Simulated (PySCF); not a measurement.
Isomers of C7H11BO. Method used: TDDFT CAM-B3LYP/def2-SVPD, vertical, gas phase, core orbitals frozen in the response (PySCF). Geometries: PBE0-D3(BJ)/def2-SVP; one conformer of each isolated species. Triplets are in the Tamm–Dancoff approximation. 'Strongest' means the level of largest summed f among the lowest 10 singlets; it needn't be the same kind of state in each.

Question: Rank by computed energy of the strongest computed level, lowest first.
A. `C#C[C@@H]1BCC[C@H]1OC`
B. `CCCBc1ccco1`
C. `C#CB1CCC[C@H]1OC`
D. `C#C[C@@H]1BCC[C@@H]1OC`
E. `C#C[C@H]1CCCB1OC`

Answer: B (5.04 eV), C (5.69 eV), A (7.19 eV), D (7.35 eV), E (7.53 eV).

```tsv
SMILES	strongest (eV)	S1 (eV)	f (strongest)	first f ≥ 0.01 (nm)	HOMO (eV)	S1 mainly
CCCBc1ccco1	5.04	5.04	0.41	246	-8.26	H→L (98%)
C#CB1CCC[C@H]1OC	5.69	4.28	0.05	233	-8.70	H-1→L (50%)
C#C[C@@H]1BCC[C@H]1OC	7.19	5.29	0.02	173	-8.58	H→L (88%)
C#C[C@@H]1BCC[C@@H]1OC	7.35	5.36	0.06	231	-8.67	H→L (69%)
C#C[C@H]1CCCB1OC	7.53	5.95	0.04	208	-8.36	H→L+1 (74%)
```

H and L stand for HOMO and LUMO.

- `CCCBc1ccco1`: Löwdin shares by element: HOMO carbon 79% or more (atoms not listed hold the other 21%); LUMO carbon 38% or more, boron 28% (atoms not listed hold the other 34%).
- `C#CB1CCC[C@H]1OC`: Löwdin shares by element: HOMO oxygen 36%, carbon 27% or more (atoms not listed hold the other 37%); LUMO carbon 47% or more, boron 30% (atoms not listed hold the other 22%).
- `C#C[C@@H]1BCC[C@H]1OC`: Löwdin shares by element: HOMO carbon 71% or more, boron 8% (atoms not listed hold the other 21%); LUMO boron 48%, carbon 24% or more, hydrogen 10% or more (atoms not listed hold the other 18%).
- `C#C[C@@H]1BCC[C@@H]1OC`: Löwdin shares by element: HOMO carbon 43% or more, oxygen 28% (atoms not listed hold the other 29%); LUMO boron 39%, carbon 33% or more (atoms not listed hold the other 28%).
- `C#C[C@H]1CCCB1OC`: Löwdin shares by element: HOMO carbon 71% or more, boron 9% (atoms not listed hold the other 19%); LUMO boron 35%, carbon 12% or more, hydrogen 7% or more, oxygen 5% (atoms not listed hold the other 40%).

Run times: 5 timed runs behind this (TDDFT CAM-B3LYP/def2-SVPD; inputs of 20 atoms) took 3.8 to 16 min of wall time each (median 9 min), on one thread of Arm Neoverse N1 or Arm Neoverse V1. The hosts were shared, so the times are rough.
